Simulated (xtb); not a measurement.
xtb input (GFN-FF):

```bash
xtb mol.xyz --gfnff --opt tight --chrg -1 --uhf 1
```
mol.xyz:
```
7

W      0.00432352    -0.01620327     0.00235466
H      0.67534237     1.52778282     0.42717042
H     -0.32034178     0.43507741     1.64420452
H     -0.88043414    -1.41661366     0.71390872
H      1.63469902    -0.19174819    -0.61143174
H     -0.03956297     1.07968962    -1.34364703
H     -1.38964281    -0.23514632    -1.00444950
```

End of the output:

```
         :::::::::::::::::::::::::::::::::::::::::::::::::::::
         ::                     SUMMARY                     ::
         :::::::::::::::::::::::::::::::::::::::::::::::::::::
         :: total energy              -1.339602112865 Eh    ::
         :: gradient norm              0.000073122029 Eh/a0 ::
         ::.................................................::
         :: bond energy               -0.301670009096 Eh    ::
         :: angle energy               0.039595068865 Eh    ::
         :: torsion energy             0.000000000000 Eh    ::
         :: repulsion energy           0.003179208813 Eh    ::
         :: electrostat energy        -1.077668008187 Eh    ::
         :: dispersion energy         -0.003038373261 Eh    ::
         :: HB energy                  0.000000000000 Eh    ::
         :: XB energy                  0.000000000000 Eh    ::
         :: bonded atm energy          0.000000000000 Eh    ::
         :: external energy            0.000000000000 Eh    ::
         :: add. restraining           0.000000000000 Eh    ::
         :: total charge              -1.000000000000 e     ::
         :::::::::::::::::::::::::::::::::::::::::::::::::::::

           -------------------------------------------------
          |                Property Printout                |
           -------------------------------------------------

molecular dipole:
                 x           y           z       tot (Debye)
 q only:        0.085      -0.319       0.046       0.848
           -------------------------------------------------
          |                Geometry Summary                 |
           -------------------------------------------------

      molecular mass/u    :      189.8894220
   center of mass at/Å    :       -0.0439902       0.1691948      -0.0250541
  moments of inertia/u·Å² :        0.1239177E+02   0.1297280E+02   0.1297765E+02
rotational constants/cm⁻¹ :        0.1360390E+01   0.1299460E+01   0.1298974E+01

optimized geometry written to: xtbopt.xyz

           -------------------------------------------------
          | TOTAL ENERGY               -1.339602112865 Eh   |
          | GRADIENT NORM               0.000073122029 Eh/α |
           -------------------------------------------------
########################################################################
[WARNING] Runtime exception occurred
-1- gfnff_setup: Could not read topology file.
########################################################################

------------------------------------------------------------------------
------------------------------------------------------------------------
 total:
 SCF:
Note: The following floating-point exceptions are signalling: IEEE_UNDERFLOW_FLAG IEEE_DENORMAL
normal termination of xtb
 ANC optimizer:
```
